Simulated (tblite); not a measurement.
C₅H₁₀ClSi (doublet state).
Numbering: `[CH2:1][C@@H:2]1[CH2:3][C@H:4]([CH2:5][Cl:6])[SiH2:7]1` (hydrogens: H8, H9 on C1; H10 on C2; H11, H12 on C3; H13 on C4; H14, H15 on C5; H16, H17 on Si7)

Structure used (GFN2-xTB), in Å, numbered top down from 1:
```xyz
17
C5H10ClSi angstrom
C     -2.5114   -0.0916    0.2534
C     -1.3908    0.0689   -0.6133
C     -0.2697   -0.9782   -0.5442
C      0.9791   -0.0814   -0.6445
C      2.1151   -0.4936    0.2636
Cl     3.3672    0.7792    0.2910
Si    -0.0079    1.4954   -0.2006
H     -3.4226    0.4490    0.0793
H     -2.4029   -0.5872    1.2004
H     -1.6984    0.2635   -1.6420
H     -0.3395   -1.7334   -1.3276
H     -0.2964   -1.4871    0.4198
H      1.3491   -0.0556   -1.6721
H      2.6047   -1.4098   -0.0713
H      1.7788   -0.6163    1.2936
H      0.0186    1.8551    1.2113
H      0.1199    2.6353   -1.0984
```

Method: GFN2-xTB as coded in tblite; computed harmonic values from a numerical Hessian at the method's own geometry, unscaled. This tight-binding method is rough: wavenumbers can miss measured ones by several per cent, in bad cases by 10 to 20. Modes of hydrogen on silicon can be 10 to 20 % off. One conformer, not necessarily the lowest. Open shells enter through the occupations alone, without spin polarisation, and single modes of such species can be off by tens of per cent.

Harmonic wavenumbers (cm⁻¹): 43.9, 66.6, 149.9, 219.0, 286.2, 309.6, 337.2, 352.3, 395.6, 453.7, 491.4, 549.2, 579.8, 589.2, 668.4, 731.6, 755.5, 877.7, 903.2, 925.8, 983.5, 1021.8, 1073.6, 1098.3, 1125.3, 1151.0, 1216.8, 1227.1, 1238.4, 1265.0, 1309.7, 1333.5, 1431.4, 1452.1, 1489.8, 2316.3, 2318.6, 2942.6, 2951.5, 2959.5, 2973.8, 2980.8, 2994.9, 3117.3, 3152.6.

A = 4172, B = 918.8, C = 816.5 MHz; mass 133.024 u (most abundant isotopes); point group C1, symmetry number 1; spin multiplicity 2.

**Question.** Zero-point energy?

**Answer.** Half the sum of the wavenumbers: 28406 cm⁻¹ = 81.22 kcal/mol.

**Question.** Give the ideal-gas entropy at 298.15 K and 1 bar in the rigid-rotor, harmonic-oscillator model (classical rotation).

**Answer.** Translation 40.59, rotation 29.02, vibration 25.09, spin (R ln 2) 1.38: S = 96.1 cal/(mol K).

**Question.** And Cp and H(298.15 K) − H(0)?

**Answer.** Cp = 36.50 cal/(mol K), of which vibrations give 28.55 (their classical limit is 45 R = 89.4); H(298.15 K) − H(0) = 6.44 kcal/mol without the zero-point energy, 4.07 from vibrations.

**Question.** Which modes carry the vibrational entropy at 298.15 K?

**Answer.** 43.9 cm⁻¹: 5.07; 66.6 cm⁻¹: 4.25; 149.9 cm⁻¹: 2.67; 219.0 cm⁻¹: 1.97; 286.2 cm⁻¹: 1.50; 309.6 cm⁻¹: 1.36 cal/(mol K); the other 39 give 8.27 together.

**Question.** Blend soft modes into free rotors: weight 1/[1 + (100 cm⁻¹/ν̃)⁴] for the oscillator and the rest for a rotor with moment μB/(μ + B), μ = h/(8π²ν), B = 10⁻⁴⁴ kg m². What vibrational entropy results?

**Answer.** 22.90 cal/(mol K) in place of 25.09, which changes −T·S at 298.15 K by +0.65 kcal/mol.

**Question.** What must be added to the electronic energy to get the Gibbs energy at 298.15 K and 1 bar?

**Answer.** ZPE + [H(298.15 K) − H(0)] − T·S = 81.22 + 6.44 − 28.65 = 59.01 kcal/mol.

Hindered rotation and anharmonicity are outside this model. Other conformers, if any are populated, would add a mixing term that is left out. The structure is chiral; the term R ln 2 for an equal mix with its mirror image is left out.

Time: 0.69 s of wall time. Hardware: Arm Neoverse V1, one thread, no GPU, shared host with 32 logical CPUs at a one-minute load of 22. The figure is for the frequency step alone.
